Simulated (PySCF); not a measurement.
Isomers of C2H12SSi4, mass 179.974 u with the commonest isotopes. The calculation used PBE0/pcSseg-1 in PySCF (dipole) on a GFN2-xTB geometry, gas phase. One conformer each, none proved a minimum here; rigid rotors.

Question: Order these by radius of gyration √(Σ m r²/M), largest first.
A. `[CH3:1][S:2][Si@H:3]1[SiH2:4][Si@H:5]([CH3:6])[SiH2:7]1` with C1–S2–Si3–Si4 67°
B. `[CH3:1][S:2][Si@H:3]1[SiH2:4][Si@@H:5]([CH3:6])[SiH2:7]1` with C1–S2–Si3–Si4 -49°, S2–Si3–Si4–Si5 109°, Si3–Si4–Si5–C6 -110°, Si4–Si5–Si7–Si3 -6°, S2–Si3–Si7–Si5 -110°
C. `[CH2:1]=[CH:2][SiH2:3][SiH2:4][S:5][SiH2:6][SiH3:7]` with C1–C2–Si3–Si4 -5°, C2–Si3–Si4–S5 -172°, Si3–Si4–S5–Si6 59°, Si4–S5–Si6–Si7 45°
D. `[CH3:1][CH2:2][Si@:3]1([SiH3:4])[SiH2:5][SiH2:6][S:7]1` with C1–C2–Si3–Si4 68°

Answer: C (2.592 Å), A (2.428 Å), D (2.316 Å), B (2.276 Å).

Question: Order these by rotational constant A, largest first.
A. `[CH3:1][S:2][Si@H:3]1[SiH2:4][Si@H:5]([CH3:6])[SiH2:7]1` with C1–S2–Si3–Si4 67°
B. `[CH3:1][CH2:2][Si@:3]1([SiH3:4])[SiH2:5][SiH2:6][S:7]1` with C1–C2–Si3–Si4 68°
C. `[CH2:1]=[CH:2][SiH2:3][SiH2:4][S:5][SiH2:6][SiH3:7]` with C1–C2–Si3–Si4 -5°, C2–Si3–Si4–S5 -172°, Si3–Si4–S5–Si6 59°, Si4–S5–Si6–Si7 45°
D. `[CH3:1][S:2][Si@H:3]1[SiH2:4][Si@@H:5]([CH3:6])[SiH2:7]1` with C1–S2–Si3–Si4 -49°, S2–Si3–Si4–Si5 109°, Si3–Si4–Si5–C6 -110°, Si4–Si5–Si7–Si3 -6°, S2–Si3–Si7–Si5 -110°

Answer: A (1826 MHz), C (1367 MHz), D (1331 MHz), B (1258 MHz).

Question: Order these by rotational constant B, largest first.
A. `[CH3:1][S:2][Si@H:3]1[SiH2:4][Si@@H:5]([CH3:6])[SiH2:7]1` with C1–S2–Si3–Si4 -49°, S2–Si3–Si4–Si5 109°, Si3–Si4–Si5–C6 -110°, Si4–Si5–Si7–Si3 -6°, S2–Si3–Si7–Si5 -110°
B. `[CH3:1][S:2][Si@@H:3]1[SiH2:4][SiH2:5][Si@@H:6]1[CH3:7]` with C1–S2–Si3–Si4 -69°
C. `[CH2:1]=[CH:2][SiH2:3][SiH2:4][S:5][SiH2:6][SiH3:7]` with C1–C2–Si3–Si4 -5°, C2–Si3–Si4–S5 -172°, Si3–Si4–S5–Si6 59°, Si4–S5–Si6–Si7 45°
D. `[CH3:1][S:2][Si@H:3]1[SiH2:4][Si@H:5]([CH3:6])[SiH2:7]1` with C1–S2–Si3–Si4 67°
E. `[CH3:1][CH2:2][Si@:3]1([SiH3:4])[SiH2:5][SiH2:6][S:7]1` with C1–C2–Si3–Si4 68°

Answer: B (779.9 MHz), E (712.4 MHz), A (681.6 MHz), D (597.9 MHz), C (534.8 MHz).

| SMILES | point group | Ia (u·Å²) | Ib (u·Å²) | Ic (u·Å²) | κ | μa (D) | μb (D) | μc (D) |
| --- | --- | --- | --- | --- | --- | --- | --- | --- |
| CC[Si@]1([SiH3])[SiH2][SiH2]S1 | C1 | 401.64 | 709.42 | 819.71 | -0.70 | 0.63 | 1.94 | 1.05 |
| CS[Si@@H]1[SiH2][SiH2][Si@@H]1C | C1 | 398.91 | 647.99 | 905.83 | -0.37 | 0.02 | 0.33 | 0.38 |
| C=C[SiH2][SiH2]S[SiH2][SiH3] | C1 | 369.72 | 944.92 | 1104.26 | -0.83 | 1.16 | 1.80 | 0.09 |
| CS[Si@H]1[SiH2][Si@H](C)[SiH2]1 | C1 | 276.73 | 845.23 | 999.97 | -0.86 | 1.03 | 1.15 | 0.85 |
| CS[Si@H]1[SiH2][Si@@H](C)[SiH2]1 | near Cs | 379.58 | 741.42 | 743.73 | -0.99 | 1.88 | 0.50 | 1.00 |

Run times: 5 timed runs behind this (PBE0/pcSseg-1 NMR shielding; inputs of 19 atoms) took 44 to 82 s of wall time each (median 71 s), on one thread of Arm Neoverse N1 or Arm Neoverse V2. The hosts were shared, so the times are rough.
